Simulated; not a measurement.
Lr, 103 electrons, occupied as [Rn] 5f14 7s1 7p2 (not the ground configuration). All-electron calculation, non-relativistic Kohn-Sham, PBE, spin-polarised, spherical densities, point nucleus; open shells are filled with parallel spins first (spin-orbit coupling, left out, can overturn this in heavy ions); relativity is left out, which matters for an element this heavy. Program: a radial shooting solver on a logarithmic mesh with Libxc functionals.

Unscreened Slater integrals over Kohn-Sham orbitals (hartree). They are taken over the spin-up orbitals.

| integral | value |
|---|---|
| F0(7p,7p) | 0.18788 |
| F2(7p,7p) | 0.10400 |
| F0(7p,7s) | 0.20451 |
| G1(7p,7s) | 0.13382 |
| F0(7p,5f) | 0.24392 |
| F2(7p,5f) | 0.027442 |
| G2(7p,5f) | 0.0065789 |
| G4(7p,5f) | 0.0058145 |
| F0(7p,6p) | 0.23662 |
| F2(7p,6p) | 0.050672 |
| G0(7p,6p) | 0.0084532 |
| G2(7p,6p) | 0.011599 |
| F0(7s,7s) | 0.22869 |
| F0(7s,5f) | 0.29413 |
| G3(7s,5f) | 0.0090242 |
| F0(7s,6p) | 0.28292 |
| G1(7s,6p) | 0.017793 |
| F0(5f,5f) | 0.98618 |
| F2(5f,5f) | 0.49385 |
| F4(5f,5f) | 0.32477 |
| F6(5f,5f) | 0.23948 |
| F0(5f,6p) | 0.66425 |
| F2(5f,6p) | 0.25269 |
| G2(5f,6p) | 0.12496 |
| G4(5f,6p) | 0.097367 |
| F0(6p,6p) | 0.55933 |
| F2(6p,6p) | 0.30659 |

Derived for the open shells (J is the average intra-shell exchange parameter used in DFT+U). 7p: J = F2/5 = 0.02080 hartree.

Timing: the calculation behind this took 0.22 s of wall time on one thread (processor not recorded).
